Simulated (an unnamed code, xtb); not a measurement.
One start relaxed at several levels (xtb for GFN2-xTB, else the unnamed code in def2-TZVP; the unnamed code runs unrestricted): H9Si4 (intended: SMILES [SiH3][Si]([SiH3])[SiH3]), flat 2D drawing taken as the geometry.

```xyz
13

Si    -1.2053     1.6748    -1.0509
Si     0.0003    -0.0003     0.0002
Si    -0.9936    -1.2764     1.6580
Si     2.1996    -0.3994    -0.6064
H     -1.9695     2.7368    -1.7174
H     -0.0362     1.9959    -1.8799
H     -2.3731     1.3540    -0.2228
H     -1.6229    -2.0846     2.7079
H      0.2504    -2.0342     1.8204
H     -2.2415    -0.5162     1.4950
H      3.5925    -0.6521    -0.9906
H      2.2770    -1.4783     0.3839
H      2.1222     0.6799    -1.5971
```
Charge 0, spin multiplicity 2.

Saddle points are followed down their imaginary modes. Bonds are judged by distance (1.2 times the sum of covalent radii, 1.32 for bridging hydrogen, 1.5 where pieces are held stiffly; atoms across a flat four-ring of two O, N, S or halogen bridges, and doubly bridged s-block atoms, are not joined).

The multiplicity alone is fixed; the levels may sit in different spatial states.

```tsv
level	first stationary point	lowering from it (kcal/mol)	final structure	point group	Si–Si bonds (Å)	Si–H bonds (Å)	lowest mode (cm⁻¹)	rough cost (core-s, shared machine)
GFN2-xTB	saddle of order 3, 40i, 38i, 30i cm⁻¹	0.5	same bonds	C3v	2.316	1.467 to 1.470	42	-
PBE	saddle of order 5, 1519i, 1268i, 1176i, 129i cm⁻¹	188.4	same bonds	C3v	2.336	1.497 to 1.500	60	2000
B3LYP (VWN5)	saddle of order 3 or more (726i, 720i, 101i, 16i cm⁻¹; values under 40i may be noise)	75.8	separated H6Si3 + H3Si (closest contact H···H 6.7 Å)	C1	2.155 to 2.331	1.478 to 1.484	-	5000
```

GFN2-xTB: This xTB method has no spin polarisation; the multiplicity only sets the occupations.
GFN2-xTB: At the first point: The run left the plane of its flat start without a push: numerical noise or an electronic solution of lower symmetry broke it.
PBE, B3LYP (VWN5): At the end point <S²> = 0.75.
PBE: At the first point: <S²> is 1.89 against 0.75 for a pure state, so the energy is that of a mixture of spin states.
PBE: So large a drop along so stiff a mode may mean that the electronic configuration changes on the way.
B3LYP (VWN5): Another start of this set ends 52.2 kcal/mol lower at this level (the intended structure, SMILES [SiH3][Si]([SiH3])[SiH3]; C3v).
B3LYP (VWN5): Which piece holds the spin is not read from the run.
B3LYP (VWN5): At the first point: Two of the three Si–Si bonds have already broken, with the atoms still in the plane, so the imaginary modes and the lowering refer to separated pieces. <S²> is 1.76 against 0.75 for a pure state, so the energy is that of a mixture of spin states.
B3LYP (VWN5): At the end point: Distances between the pieces and their soft modes are only loosely converged.
